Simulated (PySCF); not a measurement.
The PySCF input:
```python
from pyscf import gto, scf

mol = gto.Mole()
mol.atom = '''
    C     0.06015742    0.70059241   -0.00131411
    N     0.03966195   -0.75172453    0.00299697
    H    -0.93451955    1.16943137   -0.01795391
    H    -0.46398692   -1.09295311    0.81518120
    H    -0.43905591   -1.09816464   -0.82195807
    H     1.63779877    1.72755793    2.67057001
    H     0.61294631    1.03728935   -0.87767727
'''
mol.basis = 'sto-3g'
mol.verbose = 4
mol.build()

mf = scf.RHF(mol)
mf.kernel()
mo_i, mo_e, stable_i, stable_e = mf.stability(internal=True, external=True, return_status=True, nroots=6, tol=1e-6)
print('internally stable:', stable_i, ' externally stable:', stable_e)
if not stable_e:
    umf = mf.to_uhf() if not hasattr(mf, 'xc') else mf.to_uks()
    umf.scf_summary = {}
    umf.kernel(umf.make_rdm1(mo_e, umf.mo_occ))
```

Problem. Predict the nuclear repulsion energy from HF/STO-3G run with PySCF.

Solution. 38.9025 Eh

Problem. What HOMO-LUMO gap does the spin-restricted solution (RHF/STO-3G) give, before the stability analysis?

Solution. 5.30 eV

Problem. Predict the total energy of the RHF/STO-3G solution, and say whether it is the lowest that this input finds.

Solution. -93.6025 Eh. It isn't the lowest: with one C-H bond stretched to three times its length, RHF is unstable towards breaking spin symmetry, and the UHF run that follows ends at -93.8505 Eh.

Problem. What is the computed number of basis functions (HF/STO-3G)?

Solution. 15

Problem. Estimate the Mulliken (on the basis functions themselves) charges in atom order of the RHF/STO-3G solution (not the UHF one that follows).

Solution. C1 0.02, N2 -0.40, H3 0.05, H4 0.17, H5 0.18, H6 -0.08, H7 0.06
